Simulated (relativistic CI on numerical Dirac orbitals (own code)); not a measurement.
Calculated levels, No XIII

Calculated at this level of theory: Dirac-Coulomb-Breit CI, separate exchange-only KLI orbitals for each configuration, model QED (radiative potential, 1s self-energy scaled to tabulated hydrogen-like ionisation energies), unscaled Slater integrals (own radial code, finite nucleus).

Configurations in the expansion (outside the closed core [Xe] 4f14 5d10): 5f4.6s2.6p6, 5f5.6s2.6p5, 5f5.6s.6p6, 5f3.6s2.6p6.6d, 5f3.6s2.6p6.5g, 5f3.6s2.6p6.7s, 5f2.6s2.6p6.6d.7s. Levels of other configurations are missing.

| No. | Configuration | Term | J | E (eV) | % | Lifetime (s) |
| --- | --- | --- | --- | --- | --- | --- |
| 41 | 5f5(4I°).6p5 | 5I | 6 | 6.0105 | 18 | 7.89e-03 |
| 42 | 5f5(4G°).6p5 | 5G | 3 | 6.0260 | 21 | 1.89e-03 |
| 43 | 5f5(6H°).6p5 | 7I | 7 | 6.0516 | 19 | 4.69e-03 |
| 44 | 5f5(4F°).6p5 | 5D | 1 | 6.0537 | 38 | 1.55e-03 |
| 45 | 5f5(6H°).6p5 | 5I | 4 | 6.0865 | 31 | 8.44e-03 |
| 46 | 5f5(6H°).6p5 | 5I | 8 | 6.1561 | 23 | 2.18e-02 |
| 47 | 5f5(6F°).6p5 | 5F | 2 | 6.3053 | 25 | 3.79e-03 |
| 48 | 5f5(6H°).6p5 | 5I | 7 | 6.3245 | 20 | 1.09e-02 |
| 49 | 5f5(6H°).6p5 | 7H | 6 | 6.3496 | 14 | 3.14e-03 |
| 50 | 5f5(4F°).6p5 | 5D | 0 | 6.4530 | 77 | 1.34e-03 |
| 51 | 5f5(4L°).6p5 | 5K | 5 | 6.4548 | 28 | 5.53e-03 |
| 52 | 5f5(4I°).6p5 | 5H | 3 | 6.5747 | 35 | 2.01e-03 |
| 53 | 5f5(6H°).6p5 | 7I | 9 | 6.6273 | 33 | 9.19e-03 |
| 54 | 5f5(4K°).6p5 | 5I | 4 | 6.7076 | 26 | 3.26e-03 |
| 55 | 5f5(2H°).6p5 | 3I | 6 | 6.8153 | 15 | 4.44e-03 |
| 56 | 5f5(6F°).6p5 | 5F | 5 | 6.8307 | 21 | 8.09e-03 |
| 57 | 5f5(4F°).6p5 | 5F | 2 | 6.8378 | 21 | 1.89e-03 |
| 58 | 5f5(4I°).6p5 | 5I | 4 | 6.9356 | 24 | 1.71e-03 |
| 59 | 5f5(4G°).6p5 | 5H | 7 | 7.0076 | 23 | 1.01e-02 |
| 60 | 5f5(2P°).6p5 | 3P | 1 | 7.0627 | 29 | 1.85e-03 |
| 61 | 5f5(6F°).6p5 | 5G | 4 | 7.0851 | 21 | 3.39e-03 |
| 62 | 5f5(4F°).6p5 | 3G | 3 | 7.1637 | 15 | 2.48e-03 |
| 63 | 5f5(6H°).6p5 | 5G | 4 | 7.2536 | 30 | 2.07e-03 |
| 64 | 5f5(4M°).6p5 | 5N | 10 | 7.2836 | 33 | 8.81e-03 |
| 65 | 5f5(4L°).6p5 | 5K | 5 | 7.2925 | 23 | 2.88e-03 |
| 66 | 5f5(6F°).6p5 | 5G | 6 | 7.3569 | 36 | 8.38e-03 |
| 67 | 5f5(4M°).6p5 | 5M | 8 | 7.4123 | 21 | 6.77e-03 |
| 68 | 5f5(4M°).6p5 | 5M | 9 | 7.4282 | 25 | 5.23e-03 |
| 69 | 5f5(4P°).6p5 | 5S | 2 | 7.4827 | 20 | 1.56e-03 |
| 70 | 5f5(6F°).6p5 | 5G | 3 | 7.5539 | 25 | 1.80e-03 |

Energies count from the lowest computed level; lifetimes are radiative, by E1, M1, E2, M2 decay to levels of this space only. Percentages are summed over parent terms; the parents shown are those of the largest component, closed shells are left out there.

The mean weight of the leading LS term, summed over parents, in these 30 levels is 26 %, and that of the leading jj configuration (from the same eigenvectors) 61 %, so jj coupling describes them better and the LS labels are nominal.

At this charge energies of transitions that change n are usually good to better than 1 %, and those within a shell (Δn = 0) to a few per cent. Terms inside the open d or f shell come out 10 to 20 % too wide with unscaled integrals. Levels and lines within the n = 5 or 6 shells can be off by up to 10 % or somewhat more, and those that change n by about 2 %, since core polarisation is missing. The computed lowest level isn't the tabulated ground level, which NIST ASD gives as 5f4 5I4.

LS names give the leading component of a level, which can be under half, so a name can repeat, a term be missing and a line seem to break the LS rules.

The calculation behind this took 2.1 s of wall time on one thread (processor not recorded).
